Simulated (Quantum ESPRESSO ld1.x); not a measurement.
Am XII, 84 electrons, occupied as [Hg] 5f2 6p2. Calculated with ld1.x of Quantum ESPRESSO 7.5: Dirac Kohn-Sham, PBEsol, spin-unpolarised, spherical densities, point nucleus; open shells fill j = l - 1/2 first.

Normalised radial functions P(r) = r R(r) (large component), r in bohr:

```
   r/bohr * 6s1/2, o 6p3/2 (the largest magnitude, 1.05, reaches the edge; | marks zero, & curves that meet)
0.0008137                             o *
 0.001085                             o *
 0.001448                             o  *
 0.001915                             o  *
 0.002555                             o   *
 0.003407                             o   *
 0.004544                             |o  *
 0.006061                             |o  *
 0.008084                             | o*
  0.01078                             | &
  0.01438                             *  o
  0.01903                           * |    o
  0.02538                        *    |    o
  0.03385                       *     |    o
  0.04514                        *    |   o
  0.06021                             &
  0.08031                        o    |     *
   0.1071                     o       |       *
   0.1429                         o   |  *
    0.189                     *       |   o
   0.2521                  *          |          o
   0.3363                             *     o
   0.4485                     o       |              *
   0.5982             o               |            *
   0.7978                     *    o  |
    1.064  *                          |                 o
    1.419    *                        |                          o
    1.878                 *           |                  o
    2.505                          *  |     o
    3.341                             *o
    4.455                             &
```

6s1/2: eigenvalue -204.12 eV, 5 radial nodes at r = 0.0145, 0.0601, 0.155, 0.339, 0.723 bohr, <r> = 1.24 bohr, 90 % of the charge inside 1.72 bohr. 6p3/2 (empty): eigenvalue -162.00 eV, 4 radial nodes at r = 0.0598, 0.167, 0.380, 0.837 bohr, <r> = 1.45 bohr, 90 % of the charge inside 2.02 bohr.

Cost: the calculation behind this took 0.96 s on one thread (processor not recorded).
